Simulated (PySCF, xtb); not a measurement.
bifluoride (F2H), SMILES F.[F-] (of its parts, which are bonded in the computed structure), charge -1, multiplicity 1.

GFN2-xTB (xtb 6.7.1) at its own geometry gives an orbital gap of 17.44 eV.

Geometry: B3LYP-D3(BJ)/def2-TZVPD.

Task: What does CAM-B3LYP/def2-TZVPD (PySCF) give? (The exact figures need the calculation; the answer reports its results.)

Result: gap 10.84 eV (levels -4.58 and 6.26 eV).
